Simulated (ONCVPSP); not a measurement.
## revPBE ONCV dataset for gold, scalar-relativistic all-electron reference.

Au (Z = 79), optimised norm-conserving Vanderbilt (ONCV), made with ONCVPSP 4.0.1 (revPBE, scalar-relativistic). Core [Kr] 4d10 4f14, reference 5s2 5p6 5d10 6s0.5 6p0.5. Waves: 5s+6s: rc 1.25 bohr, ncon 3, nbas 6, qcut 8.7 1/bohr, 2 projectors; 5p+6p: rc 1.60 bohr, ncon 3, nbas 7, qcut 7.7 1/bohr, 2 projectors; 5d: rc 1.60 bohr, ncon 4, nbas 7, qcut 6.1 1/bohr, 2 projectors, debl 1.5 Ha; f scattering state at 0.04 Ha: rc 1.75 bohr, ncon 3, nbas 8, qcut 6.9 1/bohr, 1 projector. Local part: polynomial inside 1.10 bohr (lpopt 4, dvloc0 2 Ha). Core correction: polynomial model core, fcfact 0.45.

All-electron outer shells of the reference configuration (revPBE, scalar-relativistic, ld1.x):

| shell | level (eV) | outermost node (bohr) | outermost maximum (bohr) |
| --- | --- | --- | --- |
| 4d | -327.01 | 0.20 | 0.41 |
| 5s | -109.46 | 0.48 | 0.84 |
| 4f | -82.20 | – | 0.37 |
| 5p | -60.92 | 0.52 | 0.96 |
| 5d | -7.99 | 0.56 | 1.21 |
| 6s | -6.54 | 1.11 | 2.29 |
| 6p | -1.30 | 1.32 | 3.55 |

**Question.** Does the generator finish with these settings?

**Answer.** Yes, a potential is produced and its reference levels are reproduced.

**Question.** Estimate the cutoffs (Ha) at which the residual kinetic energy of the hardest occupied pseudo-wave falls to 1 and 0.1 mHa per electron.

**Answer.** 31 Ha and 54 Ha.

**Question.** What does a ghost test show?

**Answer.** No bound ghost flagged; GHOST(+) flagged for s at 408.3 eV.

Its largest configuration-test error is -2.9 meV (5s2 5p6 5d10 6s0 6p0). 1 of 4 tests not solved or not reliable.

Time and hardware: the ONCVPSP run behind this needed 3.7 s of wall time on one thread (processor not recorded).
